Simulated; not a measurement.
Consider the redistribution: `C[CH2][SbH][SH]` + `B[SiH2]C[SiH3]` → `C[CH2][SbH][SiH3]` + `B[SiH2]CS`.

Program: an electronic-structure code. Geometries: PBE0-D4/def2-TZVP. ΔE: electronic, gas phase. CCSD(T)/CBS is the MP2 limit (def2-TZVPP, def2-QZVPP) plus CCSD(T) − MP2 in def2-TZVPP, frozen cores. Functionals use def2-TZVPP. B3LYP here is the variant with VWN-RPA as its local correlation; programs differ in this. Elements past krypton have def2 core potentials. For Sb outer-core shells are correlated without core-valence functions, which leaves a few kJ/mol of doubt a bond. Each species was taken in one conformer, which may not be the lowest.

**Question.** Is it downhill or uphill in electronic energy at CCSD(T)/CBS, and by how much? (Estimate.)

**Answer.** Computed: Uphill: ΔE = +19.8 kcal/mol.

**Question.** What do these levels give: r2SCAN-D4, PBE0-D4, B3LYP-D4, ωB97X-V, PBE, r2SCAN, PBE0, B3LYP, MP2/def2-TZVPP, HF/def2-QZVPP, HF/CBS(def2), MP2/CBS(def2)? (Estimate.)

**Answer.** The program gave: r2SCAN-D4 19.9, PBE0-D4 18.5, B3LYP-D4 19.7, ωB97X-V 19.2, PBE 18.0, r2SCAN 19.9, PBE0 18.5, B3LYP 19.7, MP2/def2-TZVPP 19.9, HF/def2-QZVPP 21.1, HF/CBS(def2) 21.1, MP2/CBS(def2) 20.5 kcal/mol.

Largest T1 diagnostic among the species: 0.012.

In def2-TZVPP, CCSD(T) changes the Hartree–Fock value by −1.5 kcal/mol (the triples alone add −0.1 kcal/mol) and MP2 changes it by −0.8 kcal/mol.

Wall times of runs on species here (11 to 13 atoms): PBE0-D4/def2-TZVPP single point (4 runs), 2.9 to 6 s each; r2SCAN-D4/def2-TZVPP single point (4 runs), 4.8 to 9.5 s each; PBE0-D4/def2-TZVP relaxation (4 runs), 30 to 63 s each; CCSD(T)/def2-TZVPP single point (4 runs), 1.7 to 10 min each. They ran on 2 to 4 threads of Arm Neoverse V1 or Arm Neoverse V2. The hosts were shared, and the program was a development build.
